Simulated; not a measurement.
All-electron atom: Rb IV in [Ar] 3d10 4s2 4p3.75 5s0.25 (fractional occupations, a model configuration). All-electron calculation, Dirac Kohn-Sham, LDA (Slater exchange, Perdew-Wang correlation), spin-unpolarised, spherical densities, finite nucleus; open shells fill j = l - 1/2 first; Fermi nuclear charge, rms radius 4.2036 fm. Program: a radial shooting solver on a logarithmic mesh with Libxc functionals.

X-ray form factor f0, the Fourier transform of the density (f0(0) = 34):

sin(theta)/lambda (1/angstrom)  f0 (electrons)
0.05                                    33.574
0.1                                     32.412
0.15                                    30.773
0.2                                     28.916
0.25                                    27.029
0.3                                     25.226
0.4                                     22.053
0.5                                     19.416
0.6                                     17.128
0.8                                     13.233
1                                       10.273
1.25                                     7.902
1.5                                      6.579
2                                        5.194

Time and hardware: the run behind this took 0.12 s (wall time) on one thread of Arm Neoverse V2. The host was shared with other jobs, which can slow a run.
